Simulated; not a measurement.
All-electron atom: Og I in [Rn] 5f14 6d10 7s2 7p6 (a chosen configuration; the ground configuration is not known).

Method: Dirac Kohn-Sham, B86b exchange with PBE correlation, spin-unpolarised, spherical densities, point nucleus; computed with a radial shooting solver on a logarithmic mesh with Libxc functionals.

Energy parts (hartree):
part                        energy
total                  -55201.7010
kinetic                 88823.9263
electron-nucleus      -162356.1200
Hartree                 19127.0018
exchange-correlation     -796.5091

Orbitals (lengths in bohr, moments of r in powers of bohr; <r^-3> diverges for s and p1/2):
orbital  occ.  eigenvalue (hartree)  <r^-3>   <1/r>  small-component weight
1s1/2       2             -8264.229       -   229.8                2.43e-01
2s1/2       2             -1729.083       -   62.85                6.08e-02
2p1/2       2             -1674.206       -   62.10                6.09e-02
2p3/2       4             -1124.315   91050   30.63                4.34e-02
3s1/2       2             -468.8422       -   21.24                2.13e-02
3p1/2       2             -445.3738       -   20.94                2.12e-02
3p3/2       4             -310.8842   25430   12.57                1.60e-02
3d3/2       4             -280.2982    4623   12.47                1.59e-02
3d5/2       6             -259.3906    2920   11.44                1.50e-02
4s1/2       2             -137.9881       -   8.821                8.41e-03
4p1/2       2             -127.0089       -   8.633                8.28e-03
4p3/2       4             -87.98757    7650   5.819                6.28e-03
4d3/2       4             -72.91799    1375   5.651                6.04e-03
4d5/2       6             -67.12643   833.5   5.279                5.66e-03
4f5/2       6             -47.44331   230.6   5.074                5.30e-03
4f7/2       8             -45.71039   206.3   4.936                5.14e-03
5s1/2       2             -38.17048       -   4.040                3.29e-03
5p1/2       2             -33.27309       -   3.896                3.15e-03
5p3/2       4             -21.66400    2273   2.816                2.33e-03
5d3/2       4             -15.13504   376.3   2.621                2.08e-03
5d5/2       6             -13.59057   223.3   2.467                1.93e-03
6s1/2       2              -8.18307       -   1.838                1.08e-03
6p1/2       2              -6.31370       -   1.714                9.70e-04
5f5/2       6              -5.75428   49.24   2.137                1.51e-03
5f7/2       8              -5.39535   43.39   2.081                1.45e-03
6p3/2       4              -3.53826   513.6   1.261                6.39e-04
6d3/2       4              -1.43182   63.89   1.036                4.44e-04
6d5/2       6              -1.17757   36.08  0.9657                3.93e-04
7s1/2       2              -1.02141       -  0.7447                2.32e-04
7p1/2       2              -0.54177       -  0.6297                1.67e-04
7p3/2       4              -0.20138   50.67  0.4235                7.60e-05

The highest occupied level is 7p3/2 at -5.480 eV. The density falls to 0.001 e/bohr^3 at r = 4.87 bohr.

Timing: the calculation behind this took 0.26 s on one thread (processor not recorded).
